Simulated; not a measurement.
Reactions of `[NH2][AlH][CH]([SiH3])Cl`.

Gas-phase electronic energies from the program, PBE0-D4/def2-TZVP geometries. CBS: MP2 limit from def2 TZ/QZ plus the TZ coupled-cluster correction, frozen cores. This one scheme is used for every species, atoms too. Functionals use def2-TZVPP. No spin–orbit coupling; open shells (•) take unrestricted orbitals. Spin–orbit coupling would lower the free atoms: a little for Al, C, Cl, Si. def2 core potentials past Kr. Bonds to I, Mg are less sure, by a few kJ/mol each and by 10 to 20 or more in all where they break to atoms, as the def2 sets lack core-valence functions. One conformer a species, not always the lowest. Close contacts that the SMILES don't draw, and that count in the energies: Cl···Al 2.70 Å in `[NH2][AlH][CH2]Cl`; Al···Cl 2.52 Å in `[SiH3][CH](Cl)[AlH][SH]`.

```tsv
reaction	PBE0-D4 (kcal/mol)	r2SCAN-D4 (kcal/mol)	CCSD(T)/CBS(def2) (kcal/mol)
`[NH2][AlH][CH]([SiH3])Cl` + HI → `[SiH3]C(Cl)I` + `[NH2][AlH2]`	15.8	16.0	13.8
`[NH2][AlH][CH]([SiH3])Cl` + H₂ → `[NH2][AlH][CH2]Cl` + SiH₄	-4.6	-4.4	-4.0
`[NH2][AlH][CH]([SiH3])Cl` + `[OH][Mg][O][SiH3]` → `[SiH3][O][Mg][O][SiH3]` + `[NH2][AlH][CH2]Cl`	-26.2	-28.3	-29.0
`[NH2][AlH][CH]([SiH3])Cl` + H₂S → `[SiH3][CH](Cl)[AlH][SH]` + NH₃	-8.4	-7.9	-7.2
`[NH2][AlH][CH]([SiH3])Cl` + H₂ → `[NH2][AlH][CH2][SiH3]` + HCl	-23.6	-23.1	-23.3
`[NH2][AlH][CH]([SiH3])Cl` → Al• + C• + Cl• + 7 H• + N• + Si•	908.6	913.9	915.9
`[NH2][AlH][CH]([SiH3])Cl` + CH₄ → `C[CH]([SiH3])[AlH][NH2]` + HCl	-2.0	-1.0	-1.9
`[NH2][AlH][CH]([SiH3])Cl` → `[NH2][AlH][CH2]Cl` + `[SiH2]`	59.6	61.2	57.2
`[NH2][AlH][CH]([SiH3])Cl` + `BC(C)F` → `BC(F)C[SiH3]` + `[NH2][AlH][CH2]Cl`	2.1	1.3	2.5
`[NH2][AlH][CH]([SiH3])Cl` + `CSS` → `CSS[SiH3]` + `[NH2][AlH][CH2]Cl`	-13.7	-14.0	-13.4
```

Largest T1 diagnostic: 0.018, for Al•.

Wall-clock times of runs on species here (2 to 15 atoms): PBE0-D4/def2-TZVPP single point (21 runs), 0.05 to 6.5 s each; r2SCAN-D4/def2-TZVPP single point (21 runs), 0.2 to 10 s each; PBE0-D4/def2-TZVP relaxation (21 runs), 0.15 s to 1.9 min each; CCSD(T)/def2-TZVPP single point (21 runs), 0.1 s to 15 min each; PBE0-D4/def2-TZVP vibrational analysis (19 runs), 0.15 s to 5.4 min each. They ran on 2 to 4 threads of various AMD EPYC, Arm Neoverse and Intel Xeon processors (where recorded). Some hosts were shared with other jobs. The program was a development build.
